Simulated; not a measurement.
Isolated molecules relaxed with PBE0-D4/def2-TZVP; ΔE leaves out vibrations. CCSD(T)/CBS is the MP2 limit (def2-TZVPP, def2-QZVPP) plus CCSD(T) − MP2 in def2-TZVPP, frozen cores. This one scheme is used for every species. Functionals use def2-TZVPP. HSE06 is defined as in plane-wave codes. Each species was taken in one conformer, which may not be the lowest. Close contacts that the SMILES don't draw, and that count in the energies: S···Al 2.54 Å in `[AlH2][O]CS`.

`[AlH2][SiH2]Cl` + `OCS` → `[AlH2][O]CS` + `[SiH3]Cl`  (cleavage of the Al–Si bond)

(1) Is it downhill or uphill in electronic energy at CCSD(T)/CBS, and by how much? (Best estimate.)

(2) What do these levels give: LDA (SPW92), PBE-D4, B97M-V, HSE06-D4, CAM-B3LYP-D4, HF/def2-SVP, CCSD(T)/def2-SVP, HF/def2-TZVPP, SCS-MP2/def2-TZVPP, CCSD/def2-TZVPP, CCSD(T)/def2-TZVPP, HF/CBS(def2)? (An estimate is asked.)

Largest T1 diagnostic among the species: 0.012.

Answers

(1) The program gave: Downhill: ΔE = -167.0 kJ/mol.

(2) The program gave: LDA (SPW92) -165.7, PBE-D4 -156.8, B97M-V -170.8, HSE06-D4 -158.5, CAM-B3LYP-D4 -169.7, HF/def2-SVP -164.2, CCSD(T)/def2-SVP -176.5, HF/def2-TZVPP -163.7, SCS-MP2/def2-TZVPP -176.7, CCSD/def2-TZVPP -166.0, CCSD(T)/def2-TZVPP -169.2, HF/CBS(def2) -164.6 kJ/mol.

In def2-TZVPP, CCSD(T) changes the Hartree–Fock value by −5.5 kJ/mol (the triples alone add −3.2 kJ/mol) and MP2 changes it by −16.3 kJ/mol. From BLYP to BHLYP (50 % exact exchange), in def2-TZVPP and without D4, ΔE moves by −7.8 kJ/mol. The D4 term adds −4.6 kJ/mol with B3LYP and −2.2 kJ/mol with PBE0; it sums over pairs of atoms, weighted by their polarisabilities, and B3LYP, whose exchange is more repulsive, gets the larger term.

B3LYP here is the variant with VWN-RPA as its local correlation; programs differ in this.

Wall times of runs on species here (5 to 9 atoms): CCSD(T)/def2-SVP single point (4 runs), 0.7 to 3.9 s each; PBE-D4/def2-TZVPP single point (4 runs), 1.1 to 3.8 s each; CAM-B3LYP-D4/def2-TZVPP single point (4 runs), 1.3 to 5.5 s each; MP2/def2-QZVPP single point (3 runs), 7.5 to 33 s each; CCSD(T)/def2-QZVPP single point, 24 s; PBE0-D4/def2-TZVP vibrational analysis (4 runs), 13 s to 3.9 min each. They ran on 2 threads of various AMD EPYC, Arm Neoverse and Intel Xeon processors (where recorded). Some hosts were shared with other jobs. The program was a development build.
